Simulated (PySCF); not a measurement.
Cl₅Si₂ (SMILES Cl[Si](Cl)[Si](Cl)(Cl)Cl), doublet, geometry from GFN2-xTB; PySCF with HF/STO-3G.

This input is right and runs as meant.

The PySCF input:
```python
from pyscf import gto, scf

mol = gto.M(
    atom='''
Cl    1.922449   -1.908326   -0.820101
Si    1.355162    0.019861   -0.536321
Cl    2.565579    0.781345    0.904207
Si   -0.886892    0.195289    0.023964
Cl   -1.640913   -0.729057    1.668758
Cl   -1.289367    2.171072    0.232505
Cl   -1.943383   -0.492216   -1.563429
''',
    basis='sto-3g',
    charge=0,
    spin=1,
    verbose=3,
)

mf = scf.UHF(mol)
mf.kernel()
mf.analyze()
```

It converges to -2844.35345 Eh.

Edit:
```diff
     atom='''
-Cl    1.922449   -1.908326   -0.820101
-Si    1.355162    0.019861   -0.536321
-Cl    2.565579    0.781345    0.904207
-Si   -0.886892    0.195289    0.023964
-Cl   -1.640913   -0.729057    1.668758
-Cl   -1.289367    2.171072    0.232505
-Cl   -1.943383   -0.492216   -1.563429
+Cl    1.92244881   -1.90832571   -0.82010059
+Si    1,35516226    0.01986058   -0.53632054
+Cl    2.56557939    0.78134476    0.90420712
+Si   -0.88689246    0.19528931    0.02396448
+Cl   -1.64091265   -0.72905730    1.66875770
+Cl   -1.28936674    2.17107244    0.23250544
+Cl   -1.94338279   -0.49221647   -1.56342937
 ''',
```

Task: What does the program do after this edit?

Result: A coordinate of atom 2 has a decimal comma. The run doesn't converge: `SCF not converged.`.

Edit:
```diff
     spin=1,
+    max_memory=4,
 )
```

Task: Predict the outcome of the edited job.

Result: max_memory was typed in GB, but PySCF reads MB. The program accepts it and gives the same energy as the correct input, -2844.35345 Eh, so here the slip does no harm.

Edit:
```diff
     atom='''
-Cl    1.922449   -1.908326   -0.820101
-Si    1.355162    0.019861   -0.536321
-Cl    2.565579    0.781345    0.904207
-Si   -0.886892    0.195289    0.023964
-Cl   -1.640913   -0.729057    1.668758
-Cl   -1.289367    2.171072    0.232505
-Cl   -1.943383   -0.492216   -1.563429
+Cl    3.63290174   -3.60621295   -1.54976551
+Si    2.56088553    0.03753106   -1.01349894
+Cl    4.84824240    1.47652761    1.70870382
+Si   -1.67598385    0.36904331    0.04528630
+Cl   -3.10087550   -1.37771863    3.15349502
+Cl   -2.43655001    4.10273231    0.43937160
+Cl   -3.67246123   -0.93015432   -2.95445332
 ''',
```

Task: Predict the outcome of the edited job.

Result: Coordinates in bohr were typed where the program reads ångström. The run doesn't converge: `SCF not converged.`.
